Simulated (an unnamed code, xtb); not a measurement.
# C5H10BNO: 3 structures ranked

3 gas-phase structures of C5H10BNO, from a drawn sample of its isomers (lower ones may exist). Each was relaxed with GFN2-xTB; where two conformers were screened, the lower at r2SCAN-D4/def2-SVP is listed:

A. `CB1CCN(C=O)C1`, a singlet
B. `CB1NC(=O)C[C@@H]1C`, a singlet
C. a singlet given by its coordinates

C (Å):

```xyz
18

C     1.5491    0.5940    0.1016
C     0.6217    1.1681    1.1213
C    -0.3863    1.9713    0.8376
C     1.2108   -0.8567   -0.2165
C     2.3174   -1.6407   -0.8626
B    -1.2020   -1.3220    0.4596
N     0.0998   -1.3675    0.0054
O    -1.4675   -1.6548    1.7536
H     1.4767    1.1564   -0.8340
H     2.5833    0.6420    0.4503
H     0.7913    0.8414    2.1379
H    -0.5853    2.2971   -0.1707
H    -1.0509    2.3437    1.5980
H    -2.0518   -1.1114   -0.3363
H    -2.3975   -1.7223    1.9588
H     2.7233   -1.0921   -1.7102
H     1.9487   -2.6067   -1.1945
H     3.1208   -1.7968   -0.1446
```

Close contacts (Å): C1–C2 1.49, C1–C4 1.52, C2–C3 1.32, C4–C5 1.50, C4–N7 1.24, B6–N7 1.38, B6–O8 1.36, C1–H9 1.09, C1–H10 1.09, C2–H11 1.08, C3–H12 1.08, C3–H13 1.08, C5–H16 1.09, C5–H17 1.09, C5–H18 1.09, B6–H14 1.18, O8–H15 0.95.

**Question.** Which do you expect lowest at r2SCAN-D4/def2-SVP, and how would the others follow?

**Answer.** Calculated order at r2SCAN-D4/def2-SVP: B (0.0), C (30.2), A (42.5) kcal/mol.

Energies above the lowest of each column, in kcal/mol; the last columns are at B3LYP/def2-SVP geometries:

| structure | GFN2-xTB | HF/STO-3G | r2SCAN-D4/def2-SVP | B3LYP/def2-SVP | CCSD(T)/def2-SVP + ΔMP2/def2-TZVPP |
| --- | --- | --- | --- | --- | --- |
| B | 0.0 | 0.0 | 0.0 | 0.0 | 0.0 |
| C | 17.7 | 55.4 | 30.2 | 23.0 | 22.4 |
| A | 30.3 | 49.8 | 42.5 | 42.0 | 44.1 |

Every level run on B puts it lowest or level with the lowest. Flexible structures stand in one conformer each, not always the lowest. ΔMP2 is the change of the MP2 energy from the smaller to the larger basis.

Programs: unnamed code, xtb 6.7.1.

Wall time of the runs with 18 atoms in the input: unnamed code (15 runs), 0.2 to 63 s each. They ran on 4 threads of Arm Neoverse V2. Each time covers all that its run computed. The hosts were shared with other jobs. The unnamed code was a development build.
